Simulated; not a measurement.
C2H7NOSi (`C=N[SiH](C)O`). Total charge 0; spin multiplicity 1.

```xyz
12

C    -0.7925    0.1910   -2.0528
N     0.1875    0.4195   -1.3001
Si    0.1473    0.4780    0.4371
C     1.2314   -0.8760    1.0828
O    -1.3572    0.2500    1.0847
H    -1.8168    0.0077   -1.6922
H    -0.6629    0.1609   -3.1418
H     0.6393    1.8354    0.7947
H     0.8092   -1.8516    0.8292
H     1.3201   -0.8148    2.1695
H     2.2296   -0.8113    0.6454
H    -1.9349    1.0112    1.1436
```

Task: List the harmonic frequencies (cm⁻¹, unscaled) at PBE0-D4/def2-TZVP. (An estimate is asked.)

Result: The calculation gave: 111, 137, 151, 201, 257, 286, 400, 533, 656, 696, 745, 775, 841, 849, 894, 943, 1126, 1222, 1278, 1446, 1446, 1518, 1767, 2209, 2978, 3056, 3060, 3140, 3149, 3933.

Task: Is this a minimum?

Result: Yes, all 30 modes are real.

Task: Give the ideal-gas thermochemistry at 298.15 K and 1 bar (rigid rotor, harmonic oscillator; point group C1, symmetry number 1).

Result: Zero-point energy 238.1 kJ/mol; H(298) − E = 260.4 kJ/mol; entropy 348.7 J/(mol·K), of which translation 164.9, rotation 110.5, vibration 73.4; G(298) − E = 156.4 kJ/mol.

Task: Rotational constants (cm⁻¹)?

Result: 0.1912, 0.1055, 0.07921.

Wall-clock times of runs on this molecule (12 atoms): PBE0-D4/def2-TZVP relaxation, 26 s; PBE0-D4/def2-TZVP vibrational analysis, 1.9 min. They ran on 4 threads of Intel Xeon 6975P-C. The hosts were shared with other jobs. The program was a development build.
